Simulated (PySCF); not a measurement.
Field gradients from PBE0/pcSseg-1 densities (PySCF, non-relativistic) at PBE0-D3(BJ)/def2-SVP geometries, isolated species, one conformer each; χzz is the principal value of largest magnitude, with Q(14N) = 0.02044 b, Q(17O) = −0.0256 b. The small basis limits the accuracy of the gradients.

(1) These 14N couplings (χzz in MHz, η) are listed in rising order: (-5.435, 0.17); (-3.353, 0.68); (-2.824, 0.20); (1.638, 0.33). Assign them to: the primary amine nitrogen of `NCc1ccccc1`; N1 (nitrogen bonded to N) in `[N:1]#[N+:2][OH:3]`; N5 (boron-bound nitrogen) in `[O:1]=[CH:2][N:3]1[BH:4][NH:5][BH:6][NH:7][BH:8]1`; the pyrrole-type nitrogen of `C=C(C)n1cccc1`.

(2) These 17O couplings (χzz in MHz, η) are listed in rising order: (-16.36, 0.64); (-8.373, 0.25); (10.85, 0.38). Assign them to: the amide oxygen of `O=CN1BNBNB1`; the boron-bound oxygen of `OB(O)[C@@H]1CCN([SiH3])C1`; the hydroxyl oxygen of `N#[N+]O`.

Answers

(1) -5.435 MHz, η 0.17: the primary amine nitrogen of `NCc1ccccc1`; -3.353 MHz, η 0.68: N1 (nitrogen bonded to N) in `[N:1]#[N+:2][OH:3]`; -2.824 MHz, η 0.20: the pyrrole-type nitrogen of `C=C(C)n1cccc1`; 1.638 MHz, η 0.33: N5 (boron-bound nitrogen) in `[O:1]=[CH:2][N:3]1[BH:4][NH:5][BH:6][NH:7][BH:8]1`.

(2) -16.36 MHz, η 0.64: the hydroxyl oxygen of `N#[N+]O`; -8.373 MHz, η 0.25: the boron-bound oxygen of `OB(O)[C@@H]1CCN([SiH3])C1`; 10.85 MHz, η 0.38: the amide oxygen of `O=CN1BNBNB1`.

All sites together:

```tsv
nucleus	site	Vzz (au)	η	χzz (MHz)
14N	the primary amine nitrogen of NCc1ccccc1	-1.132	0.17	-5.435
14N	N1 (nitrogen bonded to N) in [N:1]#[N+:2][OH:3]	-0.698	0.68	-3.353
14N	N5 (boron-bound nitrogen) in [O:1]=[CH:2][N:3]1[BH:4][NH:5][BH:6][NH:7][BH:8]1	0.341	0.33	1.638
14N	the pyrrole-type nitrogen of C=C(C)n1cccc1	-0.588	0.20	-2.824
17O	the amide oxygen of O=CN1BNBNB1	-1.804	0.38	10.85
17O	the boron-bound oxygen of OB(O)[C@@H]1CCN([SiH3])C1	1.392	0.25	-8.373
17O	the hydroxyl oxygen of N#[N+]O	2.720	0.64	-16.36
```

Cost: 5 timed runs behind this (PBE0/pcSseg-1 NMR shielding; inputs of 4 to 21 atoms) took 1.8 to 80 s of wall time each (median 25 s), on one thread of Arm Neoverse N1 or Intel Xeon at 2.5 GHz (where recorded). Some hosts were shared with other jobs, which can slow a run.
